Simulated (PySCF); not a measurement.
Species: C6H12N2 (charge +1 and doublet state).
Structure used (GFN2-xTB), in Å, numbered top down from 1:
```
atom  x, y, z in Å
C1     1.7891   -0.7214   -0.1404
C2     0.7141    0.1223   -0.8108
C3     0.5443    1.4810   -0.1337
C4    -0.5434    1.3127    0.8783
N5    -0.8475    2.1408    1.7454
C6    -1.2112   -0.0318    0.6806
C7    -0.7100   -0.4963   -0.7233
N8    -0.7728   -1.8902   -0.8359
H9     2.7453   -0.2087   -0.2081
H10    1.5777   -0.8849    0.9140
H11    1.9006   -1.6810   -0.6384
H12    0.9715    0.2369   -1.8669
H13    0.2222    2.2490   -0.8410
H14    1.4567    1.8409    0.3418
H15   -1.5845    2.0767    2.4307
H16   -2.2985    0.0182    0.7453
H17   -0.8592   -0.7107    1.4620
H18   -1.3506   -0.0464   -1.4872
H19   -0.1876   -2.4587   -0.2447
H20   -1.5616   -2.3375   -1.2708
```

The hyperfine couplings belong to this conformer and change with its torsions.

As a line formula: `[H]/N=C1/C[C@@H](C)[C@@H]([NH2+])C1` [radical] (charge +1).

Theory: PySCF 2.14.0, UKS B3LYP, pcH-1 on C H N, non-relativistic, mean-field spin-orbit, GIAO. The structure is a single GFN2-xTB conformer in the gas phase; no vibrational or solvent corrections. The geometry wasn't refined by DFT: couplings that depend on bond lengths, twists or pyramidal angles can differ widely from those at the functional's own minimum, by a factor of two or more for some ions and for spin on atoms past the first row. No stability test was run, so a lower SCF solution isn't excluded.

Principal values of hyperfine tensors in MHz (contact and dipolar terms together), for some of the nuclei:

```csv
atom,isotope,A1,A2,A3
H15,1H,32.31,41.58,80.27
N5,14N,29.00,33.32,80.89
H20,1H,-57.55,-37.72,0.02
H19,1H,-55.01,-36.49,1.05
C4,13C,-40.56,-29.31,-10.12
C7,13C,-28.19,-25.05,-8.03
N8,14N,-3.23,-3.15,62.85
C6,13C,-34.87,-34.41,28.67
```

**Question.** Split each tensor into its isotropic and traceless parts, and turn a_iso into mT with g = 2.0032.

**Answer.** a_iso is a third of the trace, T = A − a_iso, and a(mT) = a(MHz)/(g × 13.996).

```tsv
atom	a_iso (MHz)	a_iso (mT)	T1	T2	T3
H15	51.39	1.833	-19.07	-9.81	28.88
N5	47.73	1.703	-18.74	-14.42	33.15
H20	-31.75	-1.132	-25.80	-5.97	31.77
H19	-30.15	-1.075	-24.86	-6.34	31.20
C4	-26.66	-0.951	-13.90	-2.65	16.55
C7	-20.42	-0.728	-7.77	-4.63	12.40
N8	18.82	0.671	-22.05	-21.98	44.03
C6	-13.54	-0.483	-21.34	-20.87	42.21
```

**Question.** What spin density at the nucleus of H19 lies behind its contact coupling (g_N = 5.58569)?

**Answer.** a_FC = 800.24 MHz bohr³ × g_N × ρ(0)/(2S). With a_FC = -30.15 MHz and 2S = 1, ρ(0) = -0.006745 bohr⁻³. In magnitude that is 2.1 % of the 1/π = 0.318 of a free hydrogen atom.

**Question.** H12 (1H, g_N = 5.58569) isn't in the table. Its spin density at the nucleus is 0.005975 bohr⁻³. What is its contact coupling?

**Answer.** By the same relation, a_FC = 26.7 MHz. Its full tensor has the principal values 24.14, 26.64, 29.34 MHz.

**Question.** What first-order splitting does H15 cause when the field lies along A1, A2 or A3 of its tensor (g taken as isotropic, no quadrupole term)?

**Answer.** 2 lines (I = 1/2), spaced by |A_i|/(g × 13.996): 1.15, 1.48, 2.86 mT along the axes of A1, A2 and A3.

Time and hardware: the PySCF run behind this (20 atoms in its input) needed 2.2 min on one thread of Arm Neoverse V1, with a peak memory of 1.1 GiB. The host was shared with other jobs, which can slow a run.
